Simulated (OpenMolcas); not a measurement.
## Cu2+: moving the ligands

Cu2+ with 4 ligands (cyanide (C-bound)) in tetrahedral coordination (Td) at 1.95 Å. A charge of +0.5 e stands 3.2 Å behind each ligand. Ligand basis ANO-RCC-VDZP.

```json
{
 "Program": "OpenMolcas 26.06",
 "Method": "SS-CASPT2, IPEA 0.25 Eh, imaginary shift 0.1 Eh (closed shells correlated: 3s 3p and the ligand valence shells)",
 "Basis": "ANO-RCC-VDZP [5s4p2d1f]",
 "Scalar Hamiltonian": "DKH2, point nucleus",
 "Active space": "9 electrons in 5 orbitals (3d)",
 "State averaging": "2S+1 = 2 even, 5 roots",
 "Spin-orbit coupling": "RASSI with atomic mean-field integrals over the reference wave functions"
}
```

Runs around this geometry, states (labels of Td). Energies in cm-1 above the lowest state or level, χT in cm3 K/mol; under a threefold ground state the first gap can be a small split of the lowest multiplet, not the spin-orbit step; 10Dq is the gap between the two states; 10Dq is negative for this site.

```
R (Å)  Ground state  First state of that spin   10Dq  First gap with spin-orbit (degeneracies)  χT at 300 K
 1.86           2T2                   2E 9130  -9128                               1010 (2, 4)        0.595
 1.95           2T2                   2E 7140  -7140                               1020 (2, 4)        0.643
 2.01           2T2                   2E 6160  -6160                               1010 (2, 4)        0.672
```

Taking |10Dq| as R^-n, n = -ln(6160 / 9128) / ln(2.01 / 1.86) = 5.1 between the shortest and longest distance. The point-charge formula for a cubic d site gives n = 5.

Roots that are degenerate in the reference are averaged as groups; the widest CASPT2 spread within a group is 42 cm-1 (the 3-fold group of multiplicity 2 near 0 cm-1 above the lowest state of its run, R = 1.95). Shifts and gaps below about the spread of the groups concerned are not significant. Over all roots computed the reference weight is 0.64 in R = 1.86, 0.64 in R = 1.95, 0.64 to 0.65 in R = 2.01; a low but even weight reflects the number of correlated electrons. An orbital triplet at a regular site is open to Jahn-Teller coupling, which can distort the site and quench the lowest spin-orbit gaps and is left out. A single d shell leaves out the double-shell effect, which counts most for late 3d ions, where the CASPT2 field can be off either way by tens of per cent. Ligand-to-metal charge-transfer states are missing. With one d shell and no ligand orbital active, 10Dq can be off by tens of per cent for divalent 3d ions, low with halides held by bare charges and at times high in hosts. No π* orbital is active, which lowers the field, and the bond length is a model value, so 10Dq can be off either way by tens of per cent, and charge-transfer states below the high d-d states are missing. Free-ion shares, where given, are those of the reference states; single-state CASPT2 does not remix them. No measured value stands beside these numbers; the geometry is a model, was not optimised and need not be the one that this ion takes.

Cost: 3 timed runs behind this (inputs of 9 atoms) took 51 to 53 s of wall time each, on one thread of Arm Neoverse V1. Launch command: `OMP_NUM_THREADS=1 MOLCAS_MEM=2457 MOLCAS_PROJECT=a pymolcas a.inp > a.log`. The machines were shared, so the times are rough.
